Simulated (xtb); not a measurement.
C6H14Se, charge +2, triplet, geometry from GFN2-xTB of the parent state (a state made from the parent by changing its charge; the spin is typed, not shown lowest); GFN2-xTB (xtb 6.7.1).

xtb was given this input:
```
$ xtb mol.xyz --gfn 2 --chrg 2 --uhf 2 --json

# file mol.xyz
21

C      2.05950006     0.96665272     1.04727159
C      1.44517531    -0.37054547     0.65574128
C      2.46758403    -1.34118426     0.10240029
Se     0.04441518    -0.02053221    -0.72361935
C     -1.51012594     0.36898858     0.46844313
C     -2.40514996     1.39707461    -0.19241692
C     -2.22921737    -0.94588539     0.73780365
H      2.58308967     1.41798213     0.20661849
H      2.78445127     0.79367771     1.84087247
H      1.31577984     1.66891908     1.42087076
H      0.91010986    -0.80484702     1.50562594
H      2.00978398    -2.28611468    -0.18436482
H      3.21326434    -1.54659297     0.86811592
H      2.98442504    -0.92516663    -0.76042411
H     -1.07705426     0.76037927     1.39345625
H     -1.87239715     2.32595774    -0.38771140
H     -2.81554331     1.02380064    -1.12883350
H     -3.23953569     1.61951293     0.47011767
H     -1.57378561    -1.68727914     1.19245994
H     -2.65018171    -1.35768516    -0.17750418
H     -3.04911936    -0.75505345     1.42830057
```

Q: Predict the main parts of the log of this xtb run.

A: 
```
   ID    Z sym.   atoms
    1    6 C      1-3, 5-7
    2   34 Se     4
    3    1 H      8-21

           -------------------------------------------------
          |                Calculation Setup                |
           -------------------------------------------------

           -------------------------------------------------
          |                 G F N 2 - x T B                 |
           -------------------------------------------------

          ...................................................
          :                      SETUP                      :
          :.................................................:
          :  # basis functions                  48          :
          :  # atomic orbitals                  47          :
          :  # shells                           29          :
          :  # electrons                        42          :
          :  max. iterations                   250          :
          :  Hamiltonian                  GFN2-xTB          :
          :  restarted?                      false          :
          :  GBSA solvation                  false          :
          :  PC potential                    false          :
          :  electronic temp.          300.0000000     K    :
          :  accuracy                    1.0000000          :
          :  -> integral cutoff          0.2500000E+02      :
          :  -> integral neglect         0.1000000E-07      :
          :  -> SCF convergence          0.1000000E-05 Eh   :
          :  -> wf. convergence          0.1000000E-03 e    :
          :  Broyden damping             0.4000000          :
          :  net charge                          2          :
          :  unpaired electrons                  2          :
          ...................................................

 iter      E             dE          RMSdq      gap      omega  full diag
   1    -22.2228382 -0.222228E+02  0.351E+00    4.44       0.0  T
   2    -22.3152897 -0.924515E-01  0.190E+00    4.65       1.0  T
   3    -22.3242970 -0.900733E-02  0.111E+00    4.78       1.0  T
   4    -22.2934690  0.308280E-01  0.125E+00    4.74       1.0  T
   5    -22.2720505  0.214185E-01  0.129E+00    4.73       1.0  T
   6    -22.3245145 -0.524640E-01  0.430E-01    4.74       1.0  T
   7    -22.3262684 -0.175385E-02  0.362E-01    4.76       1.0  T
   8    -22.3275936 -0.132527E-02  0.233E-01    4.77       1.0  T
   9    -22.3267223  0.871321E-03  0.248E-01    4.77       1.0  T
  10    -22.3276232 -0.900899E-03  0.257E-01    4.76       1.0  T
  11    -22.3276750 -0.517476E-04  0.243E-01    4.76       1.0  T
  12    -22.3284731 -0.798119E-03  0.182E-02    4.76       1.2  T
  13    -22.3284750 -0.191763E-05  0.151E-02    4.76       1.4  T
  14    -22.3284784 -0.339677E-05  0.187E-03    4.76      11.7  T
  15    -22.3284784  0.209075E-08  0.150E-03    4.76      14.5  T
  16    -22.3284784  0.141722E-07  0.167E-03    4.76      13.1  T
  17    -22.3284784 -0.385075E-07  0.347E-04    4.76      62.9  T
  18    -22.3284784 -0.169061E-08  0.104E-04    4.76     210.1  T

   *** convergence criteria satisfied after 18 iterations ***

 transition dipole moment (au) for excitation:          21          22
     X       Y       Z
   0.1652  -0.3196   0.0188  total (au/Debye):    0.360   0.916
 dE (eV)             :    0.554
 oscillator strength :  0.24928E-02

         :::::::::::::::::::::::::::::::::::::::::::::::::::::
         ::                     SUMMARY                     ::
         :::::::::::::::::::::::::::::::::::::::::::::::::::::
         :: total energy             -22.025733259620 Eh    ::
         :: gradient norm              0.043175396613 Eh/a0 ::
         :: HOMO-LUMO gap              4.764408948491 eV    ::
         ::.................................................::
         :: SCC energy               -22.328409360638 Eh    ::
         :: -> isotropic ES            0.318548014989 Eh    ::
         :: -> anisotropic ES         -0.024465857773 Eh    ::
         :: -> anisotropic XC          0.016611144250 Eh    ::
         :: -> dispersion             -0.011913915908 Eh    ::
         :: repulsion energy           0.302676101017 Eh    ::
         :: add. restraining           0.000000000000 Eh    ::
         :: total charge               2.000000000002 e     ::
         :::::::::::::::::::::::::::::::::::::::::::::::::::::

           -------------------------------------------------
          |                Property Printout                |
           -------------------------------------------------

    * Orbital Energies and Occupations

         #    Occupation            Energy/Eh            Energy/eV
      -------------------------------------------------------------
         1        2.0000           -1.0963007             -29.8319
       ...           ...                  ...                  ...
        10        2.0000           -0.8350668             -22.7233
        11        2.0000           -0.8294220             -22.5697
        12        2.0000           -0.8200153             -22.3138
        13        2.0000           -0.8149108             -22.1749
        14        2.0000           -0.7838536             -21.3297
        15        2.0000           -0.7818957             -21.2765
        16        2.0000           -0.7766998             -21.1351
        17        2.0000           -0.7749987             -21.0888
        18        2.0000           -0.7695990             -20.9419
        19        1.9999           -0.7674385             -20.8831
        20        1.6896           -0.7592811             -20.6611
        21        1.3105           -0.7577647             -20.6198
        22        1.0000           -0.7373938             -20.0655 (HOMO)
        23                         -0.5623050             -15.3011 (LUMO)
        24                         -0.5265766             -14.3289
        25                         -0.2965111              -8.0685
        26                         -0.2848331              -7.7507
        27                         -0.2612414              -7.1087
        28                         -0.2422529              -6.5920
        29                         -0.2416021              -6.5743
        30                         -0.2183640              -5.9420
        31                         -0.1948339              -5.3017
        32                         -0.1864661              -5.0740
        33                         -0.1685818              -4.5873
       ...                                ...                  ...
        47                          0.3299390               8.9781
      -------------------------------------------------------------
                  HL-Gap            0.1750888 Eh            4.7644 eV
             Fermi-level           -0.7041861 Eh          -19.1619 eV

     #   Z          covCN         q      C6AA      α(0)
     1   6 C        3.797    -0.146    23.315     6.875
     2   6 C        3.835    -0.022    20.946     6.511
     3   6 C        3.789    -0.147    23.352     6.882
     4  34 Se       2.084     0.571   217.575    25.702
     5   6 C        3.835    -0.022    20.949     6.512
     6   6 C        3.790    -0.147    23.355     6.883
     7   6 C        3.798    -0.146    23.314     6.875
     8   1 H        0.925     0.143     1.440     1.876
     9   1 H        0.925     0.176     1.228     1.733
    10   1 H        0.925     0.106     1.734     2.059
    11   1 H        0.924     0.154     1.364     1.827
    12   1 H        0.925     0.120     1.612     1.986
    13   1 H        0.925     0.182     1.194     1.709
    14   1 H        0.925     0.149     1.401     1.851
    15   1 H        0.924     0.153     1.369     1.830
    16   1 H        0.925     0.119     1.620     1.991
    17   1 H        0.925     0.149     1.398     1.849
    18   1 H        0.925     0.182     1.195     1.710
    19   1 H        0.925     0.106     1.727     2.055
    20   1 H        0.925     0.143     1.436     1.874
    21   1 H        0.925     0.177     1.221     1.728

 Mol. C6AA /au·bohr⁶  :       3565.068412
 Mol. C8AA /au·bohr⁸  :     111729.504902
 Mol. α(0) /au        :         92.318044

Wiberg/Mayer (AO) data.
largest (>0.10) Wiberg bond orders for each atom

 ---------------------------------------------------------------------------
     #   Z sym  total        # sym  WBO       # sym  WBO       # sym  WBO
 ---------------------------------------------------------------------------
     1   6 C    3.909 --     2 C    1.012    10 H    0.962     8 H    0.919
                             9 H    0.877
     2   6 C    3.897 --     3 C    1.044     1 C    1.012     4 Se   0.892
                            11 H    0.881
     3   6 C    3.877 --     2 C    1.044    12 H    0.960    14 H    0.910
                            13 H    0.863
     4  34 Se   2.308 --     2 C    0.892     5 C    0.889
     5   6 C    3.896 --     6 C    1.044     7 C    1.013     4 Se   0.889
                            15 H    0.882
     6   6 C    3.880 --     5 C    1.044    16 H    0.961    17 H    0.909
                            18 H    0.863
     7   6 C    3.909 --     5 C    1.013    19 H    0.963    20 H    0.918
                            21 H    0.875
     8   1 H    0.955 --     1 C    0.919
     9   1 H    0.933 --     1 C    0.877
    10   1 H    0.987 --     1 C    0.962
    11   1 H    0.949 --     2 C    0.881
    12   1 H    0.983 --     3 C    0.960
    13   1 H    0.912 --     3 C    0.863
    14   1 H    0.949 --     3 C    0.910
    15   1 H    0.949 --     5 C    0.882
    16   1 H    0.983 --     6 C    0.961
    17   1 H    0.949 --     6 C    0.909
    18   1 H    0.914 --     6 C    0.863
    19   1 H    0.987 --     7 C    0.963
    20   1 H    0.955 --     7 C    0.918
    21   1 H    0.932 --     7 C    0.875
 ---------------------------------------------------------------------------

Topologies differ in total number of bonds
Writing topology from bond orders to xtbtopo.mol

molecular dipole:
                 x           y           z       tot (Debye)
 q only:       -0.063       0.020       0.970
   full:       -0.065       0.015       1.024       2.608
molecular quadrupole (traceless):
                xx          xy          yy          xz          yz          zz
 q only:       24.614      -6.681     -10.436       2.459      -0.277     -14.178
  q+dip:       23.654      -6.194     -11.441       2.296      -0.282     -12.214
   full:       23.613      -6.292     -10.885       2.312      -0.278     -12.728

           -------------------------------------------------
          | TOTAL ENERGY              -22.025733259620 Eh   |
          | GRADIENT NORM               0.043175396613 Eh/α |
          | HOMO-LUMO GAP               4.764408948491 eV   |
           -------------------------------------------------

normal termination of xtb
```
